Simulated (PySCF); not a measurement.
**The 37-electron isoelectronic series, spin-free X2C**

All values are computed (PySCF 2.14, energy differences of UHF-based or UKS calculations, no spin-orbit coupling). Each ion has its own even-tempered basis scaled to its charge (17s14p8d4f3g for the first); frozen: [Ar] 3d10. Ionisation energies in eV.

```csv
ion,configuration,UHF,LDA,PBE,PBE0,r2SCAN,MP2 (outer shells),"NIST (with spin-orbit, Breit and QED)"
No⁶⁵⁺,[Kr] 4d1 (2D),4440.6,4443.9,4444.2,4443.8,4443.0,4440.3,4500 ± 30 (t)
Lr⁶⁶⁺,[Kr] 4d1 (2D),4567.6,4570.9,4571.3,4570.8,4570.0,4567.3,4630 ± 40 (t)
Rf⁶⁷⁺,[Kr] 4d1 (2D),4696.9,4700.3,4700.7,4700.2,4699.4,4696.7,4760 ± 40 (t)
Sg⁶⁹⁺,[Kr] 4d1 (2D),4961.0,4964.4,4964.8,4964.3,4963.5,4960.8,5030 ± 50 (t)
Bh⁷⁰⁺,[Kr] 4d1 (2D),5095.4,5098.8,5099.3,5098.8,5097.9,5095.2,5170 ± 60 (t)
Hs⁷¹⁺,[Kr] 4d1 (2D),5232.5,5235.9,5236.3,5235.8,5235.0,5232.2,5310 ± 60 (t)
Mt⁷²⁺,[Kr] 4d1 (2D),5370.6,5374.0,5374.4,5373.9,5373.1,5370.3,5450 ± 70 (t)
```

Interpolate the row of Db⁶⁸⁺.

configuration [Kr] 4d1 (2D); UHF 4828.0; LDA 4831.4; PBE 4831.8; PBE0 4831.3; r2SCAN 4830.4; MP2 (outer shells) 4827.8; NIST (with spin-orbit, Breit and QED) 4900 ± 50 (t).

Each ion has its own basis, which adds noise of up to about 0.1 % along the series.

NIST values marked (s) are semi-empirical, (t) theoretical. Open shells are high-spin determinants of the terms that Hund's rules give.

Spin-orbit coupling of the open shells is absent from the calculated values and included in NIST's; it grows fast with Z.
